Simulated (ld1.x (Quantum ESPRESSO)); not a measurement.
Pseudopotential generation for selenium (Se): PAW, LDA (PZ), scalar-relativistic.

selenium (Se), PAW, made with ld1.x (Quantum ESPRESSO) 7.5 (LDA (PZ), scalar-relativistic). Core [Ar], reference 3d10 4s2 4p4. Waves: 4s (bound): rcut 0.95, rcutus 1.20 bohr; 4s channel at -0.6 Ry: rcut 0.95, rcutus 1.20 bohr; 4p (bound): rcut 1.20, rcutus 1.55 bohr; 4p channel at 0.15 Ry: rcut 1.20, rcutus 1.55 bohr; 3d (bound): rcut 0.50, rcutus 0.70 bohr; 3d channel at -2.2 Ry: rcut 0.50, rcutus 0.70 bohr. Local part: all-electron potential smoothed inside 1.35 bohr (lloc = -1). Core correction: a·sin(br)/r model core inside 0.45 bohr. Augmentation charge: PSQ, inside the norm-conserving radii.

All-electron outer shells of the reference configuration (LDA (PZ), scalar-relativistic, ld1.x):

```
shell  level (eV)  outermost node (bohr)  outermost maximum (bohr)
   3s     -212.67                   0.24                      0.50
   3p     -152.70                   0.21                      0.50
   3d      -53.39                      –                      0.45
   4s      -17.49                   0.70                      1.51
   4p       -6.66                   0.74                      1.80
```

Q: Is a potential produced?

A: No. ld1.x (Quantum ESPRESSO) 7.5 stopped with "new_paw_hamiltonian: negative rho": the spherical valence density built from the smooth waves and the augmentation charge turned negative at some radius.

Cost: the calculation behind this lasted 0.15 s of wall time on one thread (processor not recorded).
